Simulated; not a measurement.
Question: Neutral mendelevium: order these configurations by energy. All-electron calculation, scalar-relativistic Kohn-Sham, BLYP, spin-polarised, spherical densities, finite nucleus; Fermi nuclear charge, rms radius of each element as measured or else 0.836 A^(1/3) + 0.57 fm. Program: a radial shooting solver on a logarithmic mesh with Libxc functionals. Open shells are filled with parallel spins first. [Rn] 5f12 6d1 7s2; [Rn] 5f12 7s2 7p1; [Rn] 5f13 6d1 7s1; [Rn] 5f13 7s1 7p1; [Rn] 5f13 7s2; [Rn] 5f14 7s1.

Answer: From the lowest, in eV above it: [Rn] 5f13 7s2 0.000; [Rn] 5f14 7s1 0.795; [Rn] 5f13 7s1 7p1 3.189; [Rn] 5f13 6d1 7s1 3.350; [Rn] 5f12 6d1 7s2 6.296; [Rn] 5f12 7s2 7p1 7.220.

Time and hardware: 6 timed runs behind this took 0.28 to 3.4 s of wall time each (median 0.31 s), on one thread (processor not recorded).
